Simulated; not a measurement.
Ni2+, 26 electrons, occupied as [Ne] 3s2 3p4 3d8 4d2 (not the ground configuration). All-electron calculation, non-relativistic Kohn-Sham, exchange-only r2SCAN, spin-polarised, spherical densities, point nucleus; open shells are filled with parallel spins first; meta-GGA in the generalised Kohn-Sham scheme. Program: a radial shooting solver on a logarithmic mesh with Libxc functionals.

Local quantities along the radius. ELF = 1/(1 + alpha^2) is the electron localisation function; alpha = (tau - tau_W)/tau_unif compares the Pauli kinetic energy density with that of the uniform gas (summed over spins); 4 pi r^2 rho is in e/bohr.

r (bohr),ELF,alpha,4 pi r^2 rho
0.00311,1.000,0.01597,1.527
0.004115,1.000,0.01723,2.527
0.005445,1.000,0.01905,4.107
0.007147,1.000,0.02167,6.433
0.009457,0.999,0.02583,9.899
0.01251,0.999,0.03261,14.62
0.01642,0.998,0.04399,20.26
0.02173,0.996,0.06603,26.45
0.02875,0.988,0.1125,31.55
0.03774,0.955,0.2177,33.67
0.04994,0.805,0.4923,31.95
0.06607,0.449,1.109,27.97
0.08672,0.274,1.629,26.25
0.1147,0.431,1.149,30.15
0.1518,0.724,0.6177,36.60
0.1993,0.812,0.4813,36.83
0.2637,0.643,0.7457,27.59
0.3489,0.244,1.762,17.92
0.4579,0.329,1.427,16.90
0.6059,0.673,0.6977,19.34
0.8017,0.727,0.6132,16.07
1.052,0.563,0.8802,8.835
1.392,0.201,1.994,3.201
1.842,0.030,5.666,1.041
2.418,0.072,3.594,0.7192
3.199,0.176,2.160,0.7000
4.233,0.150,2.385,0.4321
5.557,0.050,4.339,0.1336
7.352,0.004,14.89,0.01589
9.728,0.000,111.2,0.0005887

On this mesh the ELF has minima near r = 0.087, 0.40, 1.8 bohr, which separate the shells, and maxima near 0.20 (0.81), 0.69 (0.73), 3.7 (0.18).

Self-consistent cycle (total energy in hartree, residual of the potential): 1: -1497.248268, 4e+00; 2: -1498.820377, 2e+00; 3: -1499.300966, 5e-01; 4: -1499.303043, 2e-01; 5: -1499.308345, 4e-02; 6: -1499.308510, 4e-03; 7: -1499.308514, 7e-04; 8: -1499.308514, 4e-05; 9: -1499.308514, 2e-05; 10: -1499.308514, 2e-06.

Time and hardware: the run behind this took 0.15 s (wall time) on one thread (processor not recorded).
